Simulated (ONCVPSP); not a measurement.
# Building the ONCV potential for mendelevium (Md) (PBE, scalar-relativistic).

* Element: mendelevium (Md)
* Generator: ONCVPSP 4.0.1
* Type: optimised norm-conserving Vanderbilt (ONCV)
* Functional: PBE
* Relativity: scalar-relativistic
* Frozen core: [Xe] 4f14 5d10
* Valence charge: 23
* Reference configuration: 5f13 6s2 6p6 7s2
* Partial waves: 6s+7s: rc 2.08 bohr, ncon 4, nbas 7, qcut 6.4 1/bohr, 3 projectors, debl 3.1 Ha; 6p: rc 1.50 bohr, ncon 4, nbas 8, qcut 5.3 1/bohr, 2 projectors, debl 4 Ha; d scattering state at 0.02 Ha: rc 1.80 bohr, ncon 4, nbas 9, qcut 4.6 1/bohr, 3 projectors, debl 3.5 Ha; 5f: rc 1.05 bohr, ncon 4, nbas 8, qcut 9.4 1/bohr, 2 projectors, debl 1.3 Ha
* Local potential: polynomial inside 1.00 bohr (lpopt 4, dvloc0 1 Ha)
* Core correction: Teter function, fcfact 3, rcfact 1.15

In the d channel the program set the typed energies aside and used 0.050, 3.550, 7.050 Ha.

* Cutoffs needed: 241 Ha and 306 Ha (the cutoffs (Ha) at which the residual kinetic energy of the hardest occupied pseudo-wave falls to 1 and 0.1 mHa per electron)
* Ghost test: no bound ghost flagged; GHOST(+) flagged for s at 22.4 eV, p at 141.7 eV, d at 273.9 eV
* Largest excitation error: -13 meV (all-electron minus pseudo) for 5f13 6s2 6p6 7s0, out of 4 test configurations
* rms error of d²Exc/dni dnj: 3.79 mHa without and 2.43 mHa with the model core

The ONCVPSP run behind this needed 6.2 s of wall time on one thread (processor not recorded).
